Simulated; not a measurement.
Results of a calculation; reference values are marked as such.
How relativity changes the ionisation of neutral fermium ([Rn] 5f12 7s2) to Fm+ ([Rn] 5f12 7s1). Spin-unpolarised spherical Kohn-Sham, BLYP, point nucleus unless stated (finite: rms radius 5.8852 fm), a radial shooting solver on a logarithmic mesh with Libxc functionals. A level marked "c x" has the speed of light scaled by that factor and shares open shells by 2j + 1; other Dirac levels either fill j = l - 1/2 first or share by 2j + 1.

level                               E(Fm) (hartree)  E(Fm+) (hartree)  IE (eV)   HOMO  <r> HOMO (bohr)
non-rel.                                -31288.6626       -31288.4610    5.485     7s            4.591
scalar-rel.                             -34735.0674       -34734.8198    6.737     7s            3.837
scalar-rel., finite nucleus             -34694.1160       -34693.8690    6.720     7s            3.846
Dirac, 2j+1 shares                      -34924.6729       -34924.4246    6.757  5f7/2            1.157
Dirac, low j first                      -34924.7344       -34924.4862    6.753  5f7/2            1.160
Dirac, 2j+1 shares, finite nucleus      -34882.6025       -34882.3548    6.740  5f7/2            1.157
Dirac, c x 5                            -31395.7578       -31395.5552    5.514  7s1/2            4.568
Dirac, c x 10                           -31315.2405       -31315.0386    5.492  7s1/2            4.585

NIST Atomic Spectra Database: 6.5 eV (semi-empirical). The relativistic part of the total energy of Fm is -3594 hartree (Dirac, 2j+1 shares, finite nucleus), 11 % of the non-relativistic value. Spin polarisation and multiplet splitting of open shells are left out at every level.

Beside tabulated values, note that relativity, absent from the non-relativistic runs, is large for the heavy elements, and spin-unpolarised runs miss the spin-polarisation part of the exchange energy of open shells, and scalar-relativistic runs lack spin-orbit coupling.

Time and hardware: 16 timed runs behind this took 0.21 to 0.35 s of wall time each (median 0.3 s), on one thread (processor not recorded).
